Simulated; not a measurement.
Someone proposes this structure and relaxes it. SiH(Me)3 (intended: SMILES C[SiH](C)C), torsions set: C2-Si1-C3-H9 = -60 deg, C2-Si1-C4-H12 = 60 deg.

```xyz
14

Si     0.0607     0.2243     0.4637
C     -0.9231     1.3880    -0.6772
C      1.7723    -0.1181    -0.2928
C     -0.8883    -1.4126     0.6701
H      0.2313     0.8612     1.7841
H     -1.0806     0.9480    -1.6584
H     -1.9011     1.6130    -0.2610
H     -0.4042     2.3310    -0.8209
H      1.6867    -0.5863    -1.2690
H      2.3472     0.7963    -0.4196
H      2.3554    -0.7827     0.3379
H     -1.0371    -1.9124    -0.2834
H     -1.8679    -1.2490     1.1093
H     -0.3513    -2.1008     1.3169
```
Charge 0, spin multiplicity 1.

Level of theory: PBE0/def2-TZVP, restricted.

After 6 energy evaluations the energy has fallen by 0.84 kcal/mol and the intended bonds are there. The end point (C3v): minimum. The set torsions now read -61, 61°.

Final geometry:
Bond lengths (Å): Si1–C2 1.875, Si1–C3 1.875, Si1–C4 1.875, Si1–H5 1.494, C2–H6 1.094, C2–H7 1.093, C2–H8 1.093, C3–H9 1.094, C3–H10 1.093, C3–H11 1.093, C4–H12 1.094, C4–H13 1.093, C4–H14 1.093; angles (°): C2–Si1–C3 110.5, C2–Si1–C4 110.5, C2–Si1–H5 108.5, C3–Si1–C4 110.5, C3–Si1–H5 108.5, C4–Si1–H5 108.5, Si1–C2–H6 111.0, Si1–C2–H7 111.1, Si1–C2–H8 111.1, H6–C2–H7 107.8, H6–C2–H8 107.8, H7–C2–H8 107.8, Si1–C3–H9 111.0, Si1–C3–H10 111.1, Si1–C3–H11 111.1, H9–C3–H10 107.8, H9–C3–H11 107.8, H10–C3–H11 107.8, Si1–C4–H12 111.0, Si1–C4–H13 111.1, Si1–C4–H14 111.1, H12–C4–H13 107.8, H12–C4–H14 107.8, H13–C4–H14 107.8.

Bonds are judged by distance (1.2 times the sum of covalent radii, 1.32 for bridging hydrogen, 1.5 where pieces are held stiffly; atoms across a flat four-ring of two O, N, S or halogen bridges, and doubly bridged s-block atoms, are not joined).
